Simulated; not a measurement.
Reactions of H₂IIn (`[InH2][I]`).

Program: an electronic-structure code. Geometries: PBE0-D4/def2-TZVP. ΔE: electronic, gas phase. CCSD(T)/CBS adds triple-zeta CCSD(T) − MP2 to the extrapolated MP2 energy (def2 sets, frozen cores). This one scheme is used for every species, atoms too. DFT in def2-TZVPP. B3LYP here is the variant with VWN-RPA as its local correlation; programs differ in this. Open shells (•) are unrestricted, without spin–orbit coupling. Spin–orbit coupling would lower the free atoms: strongly for I, In. def2 core potentials past Kr. Bonds to I, In, Sb are less sure, by a few kJ/mol each and by 10 to 20 or more in all where they break to atoms, as the def2 sets lack core-valence functions. One conformer a species, not always the lowest.

| reaction | CCSD(T)/CBS(def2) (kcal/mol) |
| --- | --- |
| `[InH2][I]` + H₂O → `[OH][InH2]` + HI | ? |
| `[InH2][I]` + H–F → `[F][InH2]` + HI | 20.6 |
| `[InH2][I]` + `C=CC[SiH](OC)OC` → `C=C[CH2][InH2]` + `CO[SiH](I)OC` | 16.5 |
| `[InH2][I]` + `NB(Cl)CO` → `O[CH2][InH][I]` + `NBCl` | 5.4 |
| `[InH2][I]` → 2 H• + I• + In• | ? |
| `[InH2][I]` + `C=[N][SbH2]` → `C=[N][InH2]` + `[SbH2][I]` | 12.5 |
| `[InH2][I]` + HCl → `[Cl][InH2]` + HI | 7.2 |
| `[InH2][I]` + `N=C(O)O` → `N=C(O)[O][InH2]` + HI | 23.3 |

(1) Fill in the missing values. (Best estimate.)

Largest T1 diagnostic: 0.017, for `[OH][InH2]`.

## Answers

(1) The program gave: `[InH2][I]` + H₂O → `[OH][InH2]` + HI: +29.0 kcal/mol; `[InH2][I]` → 2 H• + I• + In•: +183.2 kcal/mol.

Wall times of runs on species here (2 to 20 atoms): PBE0-D4/def2-TZVPP single point (19 runs), 0.15 to 9.5 s each on 2 to 4 threads, plus one NVIDIA H100 GPU for 2 of the runs; PBE0-D4/def2-TZVP vibrational analysis (16 runs), 0.8 s to 2.5 min each on 2 to 4 threads, plus one NVIDIA H100 GPU for one of the runs. They ran on various AMD EPYC, Arm Neoverse and Intel Xeon processors (where recorded). Some hosts and some GPUs were shared with other jobs. The program was a development build.
